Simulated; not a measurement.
Values are calculated unless marked as measured or tabulated.
All-electron atom: the holmium ion Ho4+ in [Kr] 4d10 4f9 5s2 5p5.5 5f0.5 (fractional occupations, a model configuration). Code: a radial shooting solver on a logarithmic mesh with Libxc functionals. Model: scalar-relativistic Kohn-Sham, revPBE, spin-polarised, spherical densities, finite nucleus; open shells are filled with parallel spins first (spin-orbit coupling, left out, can overturn this in heavy ions); Fermi nuclear charge, rms radius 5.2022 fm.

Normalised radial functions P(r) = r R(r), r in bohr:

| r | 5p down | 4f down | 5f up |
|---|---|---|---|
| 0.001611 | 0.0027 | 0.0000 | 0.0000 |
| 0.002183 | 0.0045 | 0.0000 | 0.0000 |
| 0.002958 | 0.0075 | 0.0000 | 0.0000 |
| 0.004009 | 0.0125 | 0.0000 | 0.0000 |
| 0.005434 | 0.0207 | 0.0000 | 0.0000 |
| 0.007423 | 0.0343 | 0.0000 | 0.0000 |
| 0.01006 | 0.0549 | 0.0000 | 0.0000 |
| 0.01363 | 0.0853 | 0.0001 | 0.0000 |
| 0.01848 | 0.1268 | 0.0004 | 0.0001 |
| 0.02525 | 0.1779 | 0.0013 | 0.0003 |
| 0.03421 | 0.2237 | 0.0036 | 0.0008 |
| 0.04637 | 0.2389 | 0.0101 | 0.0021 |
| 0.06284 | 0.1846 | 0.0266 | 0.0056 |
| 0.08517 | 0.0325 | 0.0654 | 0.0136 |
| 0.1164 | -0.1922 | 0.1505 | 0.0313 |
| 0.1577 | -0.3399 | 0.3046 | 0.0632 |
| 0.2137 | -0.2339 | 0.5427 | 0.1120 |
| 0.2896 | 0.1454 | 0.8327 | 0.1696 |
| 0.3957 | 0.4924 | 1.0847 | 0.2136 |
| 0.5363 | 0.3651 | 1.1639 | 0.2098 |
| 0.7268 | -0.2312 | 1.0354 | 0.1415 |
| 0.985 | -0.8262 | 0.7727 | 0.0109 |
| 1.335 | -0.9809 | 0.4837 | -0.1686 |
| 1.824 | -0.6747 | 0.2373 | -0.3738 |
| 2.472 | -0.2840 | 0.0876 | -0.5364 |
| 3.35 | -0.0678 | 0.0216 | -0.5750 |
| 4.54 | -0.0076 | 0.0029 | -0.4304 |
| 6.202 | -0.0003 | 0.0002 | -0.1945 |
| 8.405 | 0.0000 | 0.0000 | -0.0450 |
| 11.39 | 0.0000 | 0.0000 | -0.0040 |

5p down: eigenvalue -72.484 eV, 3 radial nodes at r = 0.0894, 0.262, 0.656 bohr, <r> = 1.40 bohr, 90 % of the charge inside 2.02 bohr. 4f down: eigenvalue -57.034 eV, 0 radial nodes, <r> = 0.748 bohr, 90 % of the charge inside 1.26 bohr. 5f up: eigenvalue -18.139 eV, 1 radial node at r = 1.01 bohr, <r> = 3.50 bohr, 90 % of the charge inside 5.18 bohr.

Cost: the run behind this took 0.27 s on one thread (processor not recorded).
